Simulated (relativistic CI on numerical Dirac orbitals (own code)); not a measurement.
**Electric-dipole transitions in Fm¹⁷⁺**

Calculated at this level of theory: Dirac-Coulomb-Breit CI, orbitals from a KLI potential per configuration, model QED (radiative potential, 1s self-energy scaled to tabulated hydrogen-like ionisation energies), unscaled Slater integrals (own radial code, finite nucleus).

CI space (outside the closed core [Xe] 4f14): 5d10 5f3 6s2, 5d10 5f2 6s2 6p, 5d10 5f5, 5d10 5f3 6s 6p, 5d10 5f4 6s, 5d10 5f2 6s 6p2, 5d10 5f4 6p, 5d10 5f3 6s 6d, 5d10 5f 6s2 6p 6d, 5d10 5f2 6s2 5g, 5d10 5f2 6s2 6d, 5d9 5f4 6s2, 5d10 5f 6s2 6p 7s, 5d10 5f3 6s 6f, 5d10 5f4 6d, 5d10 5f 6s2 5g 6p, 5d10 5f2 6s2 7s, 5d10 5f4 7s, 5d10 5f2 6s2 6f, 5d10 5f2 6s2 7p, 5d10 5f3 6s 7s, 5d10 5f 6s2 6p 6g, 5d10 5f2 6s2 8s, 5d10 5f 6s2 6f 7s, 5d10 5f 6s2 6p2, 5d10 6s2 6p3, 5d10 5f 6s 6p3, 5d10 5f 6s 6p2 6d, 5d10 6s2 5g 6p2, 5d10 6s2 6p2 6d, 5d10 5f 6s2 6d2, 5d10 6s2 6p 6d2, 5d10 5f 6s 6p 6d2, 5d10 5f 6s 6d3, 5d10 6s2 5g 6d2, 5d10 6s2 6d3, 5d10 5f 6s2 7s2, 5d10 6s2 6p 7s2, 5d10 5f 6s 6p 7s2, 5d10 5f 6s 6d 7s2, 5d10 6s2 5g 7s2, 5d10 6s2 6d 7s2, 5d10 5f3 7s2, 5d10 5f2 6p 7s2, 5d10 5f2 5g 7s2, 5d10 5f2 6d 7s2. Double excitations out of closed p, d and f shells are left out; levels of such configurations are missing from the list, as are those of other unlisted configurations, and high levels can miss mixing partners.

```
λ vac (Å)                          Lower                         Upper   A (s⁻¹)  log gf  S velocity/length
   337.52    5d10 5f2 6s2 6p 4I°_9/2 [4]      5d10 5f4 6s 4I_9/2 [353]  1.54e+08   -1.58               0.45
   369.24       5d10 5f3 6s2 4I°_9/2 [1]   5d10 5f3 6s 6p 6G_9/2 [157]  8.80e+07   -1.75               0.24
   373.31       5d10 5f3 6s2 4I°_9/2 [1]   5d10 5f3 6s 6p 4H_7/2 [150]  1.41e+08   -1.63               0.23
   375.97    5d10 5f2 6s2 6p 4I°_9/2 [4]      5d10 5f4 6s 2H_9/2 [214]  2.67e+08   -1.25               0.34
   378.19    5d10 5f2 6s2 6p 4I°_9/2 [4]      5d10 5f4 6s 4G_9/2 [209]  1.91e+08   -1.39               0.37
   381.81   5d10 5f2 6s2 6p 4H°_9/2 [17]      5d10 5f4 6s 2G_9/2 [323]  5.09e+08   -0.95               0.20
   383.23    5d10 5f2 6s2 6p 4I°_9/2 [4]      5d10 5f4 6s 4H_9/2 [196]  1.20e+08   -1.58               0.33
   383.50       5d10 5f3 6s2 4G°_5/2 [5]  5d10 5f2 6s 6p2 4F_3/2 [211]  3.90e+08   -1.46               1.09
   386.24   5d10 5f2 6s2 6p 4G°_7/2 [32]      5d10 5f4 6s 4G_5/2 [382]  1.20e+09   -0.79               0.44
   387.35    5d10 5f2 6s2 6p 4I°_9/2 [4]      5d10 5f4 6s 4F_9/2 [187]  2.96e+08   -1.18               0.39
   388.93    5d10 5f2 6s2 6p 4I°_9/2 [4]      5d10 5f4 6s 2G_9/2 [182]  1.69e+08   -1.42               0.30
   389.80       5d10 5f3 6s2 4G°_5/2 [5]      5d10 5f4 6s 4G_5/2 [197]  2.18e+08   -1.53               0.27
   390.45      5d10 5f3 6s2 4I°_11/2 [3]     5d10 5f4 6s 4H_13/2 [170]  9.88e+07   -1.50               0.20
   390.89  5d10 5f2 6s2 6p 4I°_11/2 [20]     5d10 5f4 6s 4H_11/2 [316]  5.81e+08   -0.80               0.24
   390.99  5d10 5f2 6s2 6p 4I°_11/2 [20]      5d10 5f4 6s 2G_9/2 [314]  5.90e+08   -0.87               0.23
   392.28    5d10 5f2 6s2 6p 4I°_9/2 [4]      5d10 5f4 6s 4H_9/2 [173]  8.37e+08   -0.71               0.50
   392.38    5d10 5f2 6s2 6p 4I°_9/2 [4]      5d10 5f4 6s 4D_7/2 [172]  2.29e+08   -1.37               0.42
   393.41  5d10 5f2 6s2 6p 4I°_11/2 [20]     5d10 5f4 6s 4I_11/2 [309]  3.64e+08   -0.99               0.28
   395.24  5d10 5f2 6s2 6p 2I°_13/2 [35]  5d10 5f3 6s 6p 2H_11/2 [365]  1.01e+09   -0.55               0.21
   395.71  5d10 5f2 6s2 6p 2I°_13/2 [35]     5d10 5f4 6s 4I_13/2 [363]  4.18e+08   -0.86               0.59
   395.99      5d10 5f3 6s2 4G°_9/2 [31]      5d10 5f4 6s 4I_9/2 [353]  6.85e+08   -0.79               0.40
   396.46   5d10 5f2 6s2 6p 4G°_7/2 [32]      5d10 5f4 6s 2G_7/2 [355]  4.98e+08   -1.03               0.26
   397.42    5d10 5f2 6s2 6p 4I°_9/2 [4]      5d10 5f4 6s 4H_7/2 [160]  5.89e+08   -0.95               0.42
   398.11      5d10 5f3 6s2 4G°_9/2 [31]      5d10 5f4 6s 2G_7/2 [346]  9.03e+08   -0.77               0.24
   398.32  5d10 5f2 6s2 6p 4I°_11/2 [14]   5d10 5f3 6s 6p 4I_9/2 [256]  6.83e+08   -0.79               0.25
   399.24    5d10 5f2 6s2 6p 4I°_9/2 [4]      5d10 5f4 6s 4F_7/2 [158]  6.23e+08   -0.92               0.48
   399.25    5d10 5f2 6s2 6p 4I°_9/2 [4]   5d10 5f3 6s 6p 6G_9/2 [157]  5.19e+08   -0.91               0.44
   403.80  5d10 5f2 6s2 6p 2I°_13/2 [35]     5d10 5f4 6s 4H_13/2 [339]  7.05e+08   -0.62               0.39
   404.01    5d10 5f2 6s2 6p 4I°_9/2 [4]   5d10 5f3 6s 6p 4H_7/2 [150]  4.56e+08   -1.05               0.52
   406.92    5d10 5f2 6s2 6p 4I°_9/2 [4]  5d10 5f2 6s 6p2 4H_7/2 [145]  1.97e+09   -0.41               0.45
   408.54       5d10 5f3 6s2 4G°_5/2 [5]   5d10 5f3 6s 6p 6F_3/2 [153]  3.23e+08   -1.49               0.29
   409.24      5d10 5f3 6s2 4G°_5/2 [12]  5d10 5f2 6s 6p2 4F_3/2 [211]  2.20e+09   -0.66               0.35
   410.77  5d10 5f2 6s2 6p 4I°_11/2 [14]     5d10 5f4 6s 4G_11/2 [217]  4.38e+08   -0.88               0.36
   412.80    5d10 5f2 6s2 6p 4I°_9/2 [4]   5d10 5f3 6s 6p 2H_9/2 [135]  1.08e+08   -1.56               0.46
   413.58  5d10 5f2 6s2 6p 2I°_13/2 [35]     5d10 5f4 6s 4K_13/2 [312]  3.08e+08   -0.96               0.59
   414.90    5d10 5f2 6s2 6p 4I°_9/2 [4]      5d10 5f4 6s 6G_7/2 [128]  1.51e+08   -1.51               0.46
   415.76   5d10 5f2 6s2 6p 2G°_7/2 [10]      5d10 5f4 6s 4H_9/2 [173]  7.31e+08   -0.72               0.30
   419.32  5d10 5f2 6s2 6p 2I°_13/2 [35]     5d10 5f4 6s 2I_13/2 [294]  3.20e+08   -0.93               0.32
   423.59   5d10 5f2 6s2 6p 2G°_7/2 [10]   5d10 5f3 6s 6p 6G_9/2 [157]  7.01e+08   -0.72               0.34
   424.86   5d10 5f2 6s2 6p 2G°_7/2 [23]      5d10 5f4 6s 4G_9/2 [230]  3.70e+08   -1.00               0.30
   432.24   5d10 5f2 6s2 6p 2G°_7/2 [10]  5d10 5f2 6s 6p2 4H_7/2 [145]  6.26e+08   -0.85               0.58
   432.54  5d10 5f2 6s2 6p 2H°_11/2 [54]  5d10 5f3 6s 6p 2H_11/2 [389]  4.21e+08   -0.85               0.20
   439.02    5d10 5f2 6s2 6p 4I°_9/2 [4]   5d10 5f3 6s 6p 6H_7/2 [104]  1.25e+08   -1.54               0.63
   452.97  5d10 5f2 6s2 6p 2K°_13/2 [56]  5d10 5f3 6s 6p 2K_13/2 [368]  5.28e+08   -0.64               0.20
   468.03    5d10 5f2 6s2 6p 4I°_9/2 [4]    5d10 5f3 6s 6p 4H_9/2 [83]  7.18e+07   -1.63               0.68
```

Terms are leading LS components. Brackets give the number of a level in order of energy, since labels repeat. The list gives strong lines, with weight on those to low levels, among the lowest 400 of 9763 levels, so that lines to higher ones, which can be the strongest, are missing. Levels whose partners in the same complex of configurations lie outside the list can be far off, and so can their lines. Rates are taken at the computed energies, electric ones in the length gauge. A velocity-to-length ratio far from 1 marks an uncertain rate.

At this charge transitions that keep the count of f electrons are usually good to a few per cent. Terms inside the open d or f shell come out 10 to 20 % too wide with unscaled integrals. Levels that differ in their count of f electrons can be misplaced by several ten thousand cm⁻¹, since the correlation energy of f electrons is missing or only estimated; rates across such gaps can be off by orders of magnitude.

LS names give the leading component of a level, which can be under half, so a name can repeat, a term be missing and a line seem to break the LS rules.

Run time: the run behind this took 14 s (wall time) on one thread of Arm Neoverse V1. The host was shared, so the time is rough.
